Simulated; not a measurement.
Species: Rf3+. Configuration: [Rn] 5f14 7s1.

Method: Dirac Kohn-Sham, PBE, spin-unpolarised, spherical densities, point nucleus; computed with a radial shooting solver on a logarithmic mesh with Libxc functionals.

Energy parts (eV):
part                       energy
total                 -1055185.52
kinetic                1416114.19
electron-nucleus      -2837135.74
Hartree                 382328.16
exchange-correlation    -16492.13

Orbitals (lengths in bohr, moments of r in powers of bohr; r(max) is where P^2 peaks; r(90%) holds 90 % of the orbital's charge):
orbital  occ.  eigenvalue (eV)  r(90%)    r(max)  small-component weight
1s1/2       2        -157813.5  0.0211  0.006307                1.72e-01
2s1/2       2        -30982.32  0.0738   0.03963                4.17e-02
2p1/2       2        -29958.82  0.0632   0.02710                4.18e-02
2p3/2       4        -22748.29  0.0792   0.03777                3.32e-02
3s1/2       2        -8133.507   0.180    0.1130                1.45e-02
3p1/2       2        -7674.757   0.172    0.1038                1.45e-02
3p3/2       4        -5960.400   0.202    0.1247                1.19e-02
3d3/2       4        -5283.506   0.179   0.09488                1.18e-02
3d5/2       6        -4966.136   0.187    0.1002                1.12e-02
4s1/2       2        -2236.565   0.374    0.2505                5.51e-03
4p1/2       2        -2023.986   0.374    0.2456                5.40e-03
4p3/2       4        -1550.450   0.429    0.2846                4.42e-03
4d3/2       4        -1228.930   0.429    0.2708                4.20e-03
4d5/2       6        -1147.285   0.444    0.2813                3.98e-03
4f5/2       6        -723.7339   0.433    0.2329                3.63e-03
4f7/2       8        -700.5370   0.440    0.2374                3.54e-03
5s1/2       2        -551.0770   0.740    0.5055                1.97e-03
5p1/2       2        -461.7795   0.765    0.5144                1.86e-03
5p3/2       4        -334.9537   0.884    0.5906                1.47e-03
5d3/2       4        -207.8285   0.976    0.6198                1.24e-03
5d5/2       6        -189.3797    1.02    0.6429                1.16e-03
5f5/2       6         -47.0900    1.44    0.7354                6.95e-04
5f7/2       8         -44.0893    1.49    0.7511                6.61e-04
6s1/2       2        -105.4277    1.61     1.046                4.97e-04
6p1/2       2         -77.6940    1.80     1.124                4.07e-04
6p3/2       4         -56.6796    2.17     1.336                2.79e-04
6d3/2       0         -27.6699    3.08     1.726                1.39e-04
6d5/2       0         -26.1687    3.23     1.818                1.25e-04
7s1/2       1         -28.0043    3.83     2.468                9.12e-05
7p1/2       0         -21.7810    4.43     2.840                6.95e-05
7p3/2       0         -18.5617    5.07     3.332                5.56e-05

The highest occupied level is 7s1/2 at -28.004 eV. The density falls to 0.001 e/bohr^3 at r = 3.81 bohr. For comparison, the ionisation energy in NIST's Atomic Spectra Database is 31.87 eV (theoretical). In exact Kohn-Sham theory the highest level is minus the ionisation energy, but local and semilocal functionals leave it too shallow, through self-interaction and a potential that decays too fast; potentials with the right tail come closer.

Run on one thread of a shared host, so times are rough (Intel(R) Xeon(R) Platinum 8375C CPU @ 2.90GHz): 0.25 s of CPU time, 0.25 s wall, 15 iterations on 2585 mesh points.

Beside tabulated values, note that spin-unpolarised runs miss the spin-polarisation part of the exchange energy of open shells.
